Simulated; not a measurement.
The numbers below are computed, except where a source is named.
All-electron atom: Pa73+ in [Ar].

Code: a radial shooting solver on a logarithmic mesh with Libxc functionals. Model: non-relativistic Kohn-Sham, LDA (Slater exchange, Perdew-Wang correlation), spin-unpolarised, spherical densities, point nucleus; relativity is left out, which matters for an element this heavy.

Energy parts (hartree):
| part | energy |
|---|---|
| total | -18651.9444 |
| kinetic | 18650.0085 |
| electron-nucleus | -38835.9698 |
| Hartree | 1724.7237 |
| exchange-correlation | -190.7068 |

Orbitals (lengths in bohr, moments of r in powers of bohr; r(max) is where P^2 peaks):
| orbital | occ. | eigenvalue (hartree) | <r^2> | r(max) | <r> | <r^4> |
|---|---|---|---|---|---|---|
| 1s | 2 | -3831.142 | 0.0003691 | 0.01104 | 0.01662 | 3.428e-07 |
| 2s | 2 | -841.1592 | 0.005555 | 0.05947 | 0.06893 | 0.00005110 |
| 2p | 6 | -823.1356 | 0.004073 | 0.04601 | 0.05811 | 0.00003152 |
| 3s | 2 | -343.7106 | 0.02983 | 0.1548 | 0.1621 | 0.001285 |
| 3p | 6 | -336.5510 | 0.02677 | 0.1443 | 0.1525 | 0.001075 |

The highest occupied level is 3p at -9158.0 eV. For comparison, the ionisation energy in NIST's Atomic Spectra Database is 9460 eV (theoretical). In exact Kohn-Sham theory the highest level is minus the ionisation energy, but local and semilocal functionals leave it too shallow, through self-interaction and a potential that decays too fast; potentials with the right tail come closer. Virial ratio -V/T = 2.00010. Summed over all electrons, <r^2> = 0.2566 bohr^2, which gives a Langevin (diamagnetic) susceptibility term of -0.203 x 10^-6 cm^3/mol. The electron density at the nucleus is 5.421e+05 e/bohr^3. The density falls to 0.001 e/bohr^3 at r = 0.49 bohr.

The calculation behind this needed 0.04 s (wall time) on one thread (processor not recorded).
